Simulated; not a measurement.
Consider the formal exchange of groups at the Si–S bond: `C[SiH](S)O[SiH3]` + ethylene → `C=C[SiH](C)O[SiH3]` + H₂S.

Computed with an electronic-structure code on PBE0-D4/def2-TZVP structures; ΔE is electronic, products minus reactants. CCSD(T)/CBS adds triple-zeta CCSD(T) − MP2 to the extrapolated MP2 energy (def2 sets, frozen cores). This one scheme is used for every species. Functionals use def2-TZVPP. Each species was taken in one conformer, which may not be the lowest.

```tsv
level	ΔE (kJ/mol)
PBE0	67.1
MP2/def2-TZVPP	65.0
```

Problem. What does CCSD(T)/CBS give? (An estimate is asked.)

Solution. The program gave: +64.0 kJ/mol. The listed levels differ from it by 3.1, 1.0 kJ/mol.

Largest T1 diagnostic among the species: 0.011.

CCSD(T)/CBS has its own doubt, a few kJ/mol and more with outer-core shells, so smaller differences from it don't rank the levels.

Wall times of runs on species here: PBE0-D4/def2-TZVP relaxation (4 runs), 0.6 s to 6.5 min each. They ran on 2 to 4 threads of AMD EPYC 7R13 or Arm Neoverse V1 (where recorded), plus one NVIDIA H100 GPU for one of the runs. Some shared hosts and GPUs; development build.
